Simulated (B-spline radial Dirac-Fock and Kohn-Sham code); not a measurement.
**Photoelectron lines of Fm³⁺ at 100 eV**

System: fermium as Fm³⁺, [Rn] 5f10 7p1 (not the ground configuration).

Model: independent-particle photoionisation in a Dirac-Hartree-Slater potential with a Latter tail, all multipoles, thresholds from Dirac-Fock ΔSCF. Program: an atomic code on a B-spline grid. The asymmetry parameter β is from the dipole term alone. Kinetic energies are from the vacuum level. Open shells are spread statistically over j, without multiplet splitting.

```
subshell  electrons  binding (eV)  kinetic (eV)  σ (kb)     β
   5f5/2       4.29         49.97         50.03    7850  0.35
   5f7/2       5.71         47.73         52.27   10100  0.37
   6p1/2          2         78.58         21.42     635  1.87
   6p3/2          4         61.01         38.99     373  0.71
   7p1/2       0.33         23.45         76.55    11.8  1.44
   7p3/2       0.67         21.14         78.86    9.32  0.08
```

Branching ratios of the spin-orbit partners (statistical value in brackets): 5f 1.28 (1.33), 6p 0.59 (2.00), 7p 0.79 (2.00).

At such low photon energies correlation between channels can change these cross sections by tens of per cent.

Values without a named source are computed, but for edge energies of neutral atoms, which are taken from tables.
